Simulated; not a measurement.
Program: an electronic-structure code.

The input (input.yaml):

```yaml
crystal:
  periodic: [false, false, false]
  atoms:
    - { symbol: "N", position_ang: [-0.468831, -1.806842, -0.977092] }
    - { symbol: Si, position_ang: [0.995806, -1.284666, -0.115861] }
    - { symbol: C, position_ang: [1.238086, 0.572016, -0.471031] }
    - { symbol: C, position_ang: [0.077455, 1.537969, -0.107617] }
    - { symbol: Si, position_ang: [0.233596, 2.040251, 1.696873] }
    - { symbol: H, position_ang: [-0.255628, -2.386712, -1.816868] }
    - { symbol: H, position_ang: [-1.099244, -2.273774, -0.367309] }
    - { symbol: H, position_ang: [2.205528, -2.017438, -0.45489] }
    - { symbol: H, position_ang: [0.757589, -1.500793, 1.236243] }
    - { symbol: H, position_ang: [2.195304, 0.837482, -0.007699] }
    - { symbol: H, position_ang: [1.339647, 0.597596, -1.554765] }
    - { symbol: H, position_ang: [0.127707, 2.325095, -0.825944] }
    - { symbol: H, position_ang: [-0.819, 0.997723, -0.296638] }
    - { symbol: H, position_ang: [-0.675015, 1.219092, 2.384546] }
    - { symbol: H, position_ang: [1.519382, 1.765304, 2.22527] }
    - { symbol: H, position_ang: [-0.197764, 3.400485, 1.938737] }
basis:
  gaussian: { orbitals: STO-3G }
hamiltonian:
  xc: hf
md:
  timestep: 4.0
  n_steps: 25
  ensemble: npt_langevin
  temperature: 500.0
  initial_velocities: maxwell_boltzmann
  seed: 802779
  pressure: 1.0
scf:
  lower_state_search: "off"
```

Run as:

```bash
$ dft run input.yaml --threads 1 --pin off --max-ram 2048MiB --backend cpu --events-out ev --progress --plain --runs-dir out
```

Q: What happens when this is run?

A: The input was rejected before any iteration.

```
Error: invalid value for `basis.gaussian`: such a run doesn't read md.pressure; remove what it names
```

The run behind this (16 atoms in its input) lasted 0.04 s of wall time on one thread of Arm Neoverse N1. The host was shared, so the time is rough. The program was a development build.
